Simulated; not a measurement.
Correlation energies from several functionals, in hartree. Species: Be2+ [He]; Sr2+ [Kr]; Hs+ [Rn] 5f14 6d5 7s2; Ge3+ [Ar] 3d10 4s1; Lr2+ [Rn] 5f14 7s1. Calculated with a radial shooting solver on a logarithmic mesh with Libxc functionals: non-relativistic Kohn-Sham, exchange-only B88, spin-polarised, spherical densities, point nucleus. Every spin shell is full or empty, so the densities are truly spherical. Functionals are evaluated on that one density, not self-consistently.

[
 {"functional": "PW92", "Be2+": "-0.15010", "Sr2+": "-3.3785", "Hs+": "-11.617", "Ge3+": "-2.7106", "Lr2+": "-11.005"},
 {"functional": "VWN5", "Be2+": "-0.15089", "Sr2+": "-3.3937", "Hs+": "-11.662", "Ge3+": "-2.7237", "Lr2+": "-11.048"},
 {"functional": "PZ", "Be2+": "-0.14937", "Sr2+": "-3.3766", "Hs+": "-11.628", "Ge3+": "-2.7061", "Lr2+": "-11.019"},
 {"functional": "Wigner", "Be2+": "-0.10422", "Sr2+": "-1.9262", "Hs+": "-5.7261", "Ge3+": "-1.5359", "Lr2+": "-5.4787"},
 {"functional": "PBE", "Be2+": "-0.045550", "Sr2+": "-1.8144", "Hs+": "-7.0200", "Ge3+": "-1.4249", "Lr2+": "-6.6288"},
 {"functional": "PBEsol", "Be2+": "-0.058135", "Sr2+": "-2.0710", "Hs+": "-7.8074", "Ge3+": "-1.6304", "Lr2+": "-7.3751"},
 {"functional": "LYP", "Be2+": "-0.049236", "Sr2+": "-1.7929", "Hs+": "-5.9379", "Ge3+": "-1.4359", "Lr2+": "-5.6490"},
 {"functional": "P86", "Be2+": "-0.048034", "Sr2+": "-2.0639", "Hs+": "-7.8545", "Ge3+": "-1.6156", "Lr2+": "-7.4146"},
 {"functional": "PW91", "Be2+": "-0.053025", "Sr2+": "-1.9699", "Hs+": "-7.5057", "Ge3+": "-1.5511", "Lr2+": "-7.0902"},
 {"functional": "AM05", "Be2+": "-0.13078", "Sr2+": "-3.1261", "Hs+": "-11.019", "Ge3+": "-2.5023", "Lr2+": "-10.429"},
 {"functional": "TPSS", "Be2+": "-0.046593", "Sr2+": "-1.8178", "Hs+": "-7.0138", "Ge3+": "-1.4266", "Lr2+": "-6.6237"},
 {"functional": "SCAN", "Be2+": "-0.041504", "Sr2+": "-1.8049", "Hs+": "-7.0906", "Ge3+": "-1.4305", "Lr2+": "-6.6971"},
 {"functional": "B95", "Be2+": "-0.055724", "Sr2+": "-2.1984", "Hs+": "-8.7937", "Ge3+": "-1.7244", "Lr2+": "-8.3080"},
 {"functional": "Tao-Mo", "Be2+": "-0.031624", "Sr2+": "-1.7363", "Hs+": "-6.8961", "Ge3+": "-1.3613", "Lr2+": "-6.5117"}
]

Time and hardware: 5 timed runs behind this took 0.08 to 0.4 s of wall time each (median 0.2 s), on one thread (processor not recorded).
